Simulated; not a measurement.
Spin states of KCl, started from a rough parent molecule geometry. Each multiplicity (1, 3) was relaxed separately from this start (or a copy with other small noise):

```xyz
2

K     -0.8026    -0.6816    -0.7396
Cl     0.8026     0.6816     0.7396
```

Charge 0. Energies are electronic, without zero-point terms. Runs at multiplicity 5 are not shown (unconverged, doubtful or too high), so this orders the listed states alone. The multiplicity alone is fixed; the spatial state is the one that the search reached.

Results with CAM-B3LYP/def2-TZVP (unrestricted):

```tsv
state	ΔE (kcal/mol)	<S²>	point group	bonding	Hessian
singlet	0.0	0.00	C∞v	same bonds	minimum
triplet	97.3	2.00	C∞v	separated K + Cl (closest contact K···Cl 5.0 Å)	shallow minimum of a very loose contact (lowest mode 11 cm⁻¹)
```

- singlet: Distances (Å): K1–Cl2 2.689.
- triplet: Shortest distance (Å): K1···Cl2 4.99.

triplet: Which piece holds the spin is not read from the run.
triplet: Distances between the pieces and their soft modes are only loosely converged.
